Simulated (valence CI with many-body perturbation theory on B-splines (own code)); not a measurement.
# Ds XCVI in brief

Computed by relativistic CI+MBPT: five valence electrons over a frozen Dirac-Fock core [Ne], a basis of 9 s, 9 p, 8 d, 6 f, 3 g, 1 h functions for each j, with the one-electron correlation potential Σ1, the two-electron term Σ2, the three-electron term Σ3, Breit, model QED; selected CI, second order for the rest (own B-spline code, finite nucleus).

The last digits are not significant, and no measured levels were compared; by estimate large intervals hold to a few tenths of a per cent, small ones and those within an open d or f shell to about a per cent. Among the levels kept, up to 620 cm⁻¹ of a level comes from second order outside the variational space, and about a tenth of that is noise between levels of different J, which matters for small intervals.

Levels are named by their leading jj configuration (3d3/2^4 stands for four electrons in 3d with j = 3/2), which in mixed levels can hold well under half, so a name can repeat and another be missing.

Rates and lifetimes use the calculated energies. Strong lines usually hold to 10 to 20 %, long lifetimes can be off by a factor of two.

Question: What is the ground level?

Answer: (3s^2 3p1/2^2 3p3/2) J=3/2, composition 50 % 3s2.3p3 2P° + 28 % 3s2.3p3 2D° + 23 % 3s2.3p3 4S°, g = 1.305.

Question: Among levels below 33289 × 10³ cm⁻¹, which E1 lines absorb most strongly from the ground level?

Answer: to (3s^2 3p1/2 3p3/2 3d3/2) J=3/2 at 0.3929 nm, f = 0.787; to (3s^2 3p1/2 3p3/2 3d3/2) J=5/2 at 0.3972 nm, f = 0.533; to (3s^2 3p1/2 3p3/2 3d3/2) J=1/2 at 0.3939 nm, f = 0.263.

Question: What are the static dipole polarisabilities of the lowest levels?

Answer: (3s^2 3p1/2^2 3p3/2) J=3/2 0.000290 (tensor 1.5e-05) bohr³, of which the core gives 6.79e-06.

Question: How well does LS coupling describe the low levels?

Answer: Among the lowest 20 levels the leading LS term, summed over configurations, holds 48 % on average. For single configurations the figures are 45 % in LS and 89 % in jj coupling. Terms mix most in the J = 7/2 level at 27430 × 10³ cm⁻¹, where the leading one holds 29 %.

Question: Name the longest-lived excited levels whose lifetime is computed, and their main decay.

Answer: (3s^2 3p1/2 3p3/2 3d5/2) J=9/2 at 28754 × 10³ cm⁻¹ lives 79.4 ps, mostly by E2 to (3s^2 3p1/2^2 3d5/2) J=5/2; (3s^2 3p1/2 3p3/2 3d3/2) J=7/2 at 24694 × 10³ cm⁻¹ lives 47.6 ps, mostly by E2 to (3s^2 3p1/2^2 3d3/2) J=3/2; (3s^2 3p1/2^2 3d3/2) J=3/2 at 3118.0 × 10³ cm⁻¹ lives 30.8 ps, mostly by E1 to (3s^2 3p1/2^2 3p3/2) J=3/2.

Run time: the calculation behind this needed 2.8 min of wall time on one thread of Arm Neoverse V1. The host was shared with other jobs.
